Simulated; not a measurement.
Reactions of C$_{3}$H$_{6}$O$_{2}$, SMILES `CC=C(O)O`.

Computed with an electronic-structure code on PBE0-D4/def2-TZVP structures; ΔE is electronic, products minus reactants. CCSD(T)/CBS adds triple-zeta CCSD(T) − MP2 to the extrapolated MP2 energy (def2 sets, frozen cores). Functionals use def2-TZVPP. For Se outer-core shells are correlated without core-valence functions, which leaves a few kJ/mol of doubt a bond. Scalar relativity is left out up to krypton. One conformer a species, not always the lowest.

```json
{"reaction": "`CC=C(O)O` → `C=C(O)CO`", "CCSD(T)/CBS(def2) (kJ/mol)": "23"}
{"reaction": "`CC=C(O)O` + `ClB[SeH]` → `C[Se]BCl` + `C=C(O)O`", "CCSD(T)/CBS(def2) (kJ/mol)": "?"}
{"reaction": "`CC=C(O)O` → `C=COCO`", "CCSD(T)/CBS(def2) (kJ/mol)": "58"}
{"reaction": "`CC=C(O)O` → `COC1CO1`", "CCSD(T)/CBS(def2) (kJ/mol)": "121"}
{"reaction": "`CC=C(O)O` → `CO/C=C/O`", "CCSD(T)/CBS(def2) (kJ/mol)": "92"}
```

Question: Fill in the missing values. (Estimate.)

Answer: The calculation gave: `CC=C(O)O` + `ClB[SeH]` → `C[Se]BCl` + `C=C(O)O`: -0.3 kJ/mol.

Largest T1 diagnostic: 0.012, for `C=COCO`.

Wall times of runs on species here (5 to 11 atoms): PBE0-D4/def2-TZVPP single point (8 runs), 1.1 to 3.5 s each; CCSD(T)/def2-TZVPP single point (8 runs), 27 s to 3.4 min each. They ran on 2 to 4 threads of various Arm Neoverse processors (where recorded). Some hosts were shared, and the program was a development build.
